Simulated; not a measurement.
Two isomers of CH7FOSi2: A = `C[Si](O)(F)[SiH3]`, B = `C[SiH](F)[SiH2]O`.

Isolated molecules relaxed with PBE0-D4/def2-TZVP; ΔE leaves out vibrations. CCSD(T)/CBS is the MP2 limit (def2-TZVPP, def2-QZVPP) plus CCSD(T) − MP2 in def2-TZVPP, frozen cores. Functionals use def2-TZVPP. B3LYP here is the variant with VWN-RPA as its local correlation; programs differ in this. Each species was taken in one conformer, which may not be the lowest.

A:

Z-matrix (Å, degrees):
```
C
Si 1 1.857
H 1 1.093 2 110.9
H 1 1.093 2 110.8 3 -120.2
H 1 1.094 2 110.8 3 120.3
O 2 1.640 1 112.1 3 -60.6
F 2 1.608 1 106.2 3 -179.6
Si 2 2.342 1 115.1 3 60.4
H 6 0.959 2 118.9 1 -48.9
H 8 1.488 2 109.9 1 -60.2
H 8 1.486 2 110.9 1 179.1
H 8 1.489 2 109.8 1 58.7
```

B:

Z-matrix (Å, degrees):
```
C
Si 1 1.860
H 1 1.094 2 109.9
H 1 1.093 2 110.9 3 119.5
H 1 1.092 2 111.2 3 -119.6
F 2 1.616 1 108.3 3 -176.2
Si 2 2.354 1 113.0 3 65.5
H 2 1.491 1 110.1 3 -59.7
O 7 1.656 2 111.2 1 60.6
H 7 1.493 2 109.9 1 -175.6
H 7 1.486 2 110.3 1 -56.2
H 9 0.958 7 117.0 2 60.4
```

(1) Which is lower in electronic energy at CCSD(T)/CBS, and by how much? (Best estimate.)

(2) Give E(B) − E(A) in kJ/mol with LDA (SPW92), CCSD(T)/def2-SVP, B3LYP-D4, r2SCAN-D4, PBE-D4, B3LYP, PBE0-D4. (Estimate.)

(3) Does the order hold for the free energy at 298.15 K (harmonic terms from PBE0-D4)? (An estimate is asked.)

Largest T1 diagnostic: 0.012.

Answers

(1) Computed: A, by 37.2 kJ/mol.

(2) Computed: LDA (SPW92) 41.8, CCSD(T)/def2-SVP 41.1, B3LYP-D4 36.3, r2SCAN-D4 38.3, PBE-D4 36.6, B3LYP 34.4, PBE0-D4 37.5. None reverses the order clearly.

(3) The program gave: Yes: G(B) − G(A) = +37.4 kJ/mol, for one conformer each. Modes under 60 cm⁻¹, often nearly free rotors, make the harmonic entropy too high.

In def2-TZVPP, CCSD(T) changes the Hartree–Fock value by +4.3 kJ/mol (the triples alone add +0.6 kJ/mol) and MP2 by +3.0 kJ/mol. Leaving LDA and LC-ωPBE aside and taking each functional with its dispersion term where it has one, the values, not all of them listed here, spread over 3.4 kJ/mol, from BLYP-D4 to r2SCAN0-D4. LDA lies +6.3 kJ/mol from PBE without D4.

Wall-clock times of runs on species here (12 atoms): LC-wPBE/def2-TZVPP single point, 3 s; PBE-D4/def2-TZVPP single point (2 runs), 2.8 to 7 s each; r2SCAN-D4/def2-TZVPP single point (2 runs), 5.5 to 12 s each; CCSD(T)/def2-SVP single point (2 runs), 6.5 to 15 s each; PBE0-D4/def2-TZVP relaxation (2 runs), 29 to 82 s each; PBE0-D4/def2-TZVP vibrational analysis (2 runs), 2.9 to 11 min each. They ran on 4 threads of Arm Neoverse V1 (where recorded). Some hosts were shared, so the times are rough. The program was a development build.
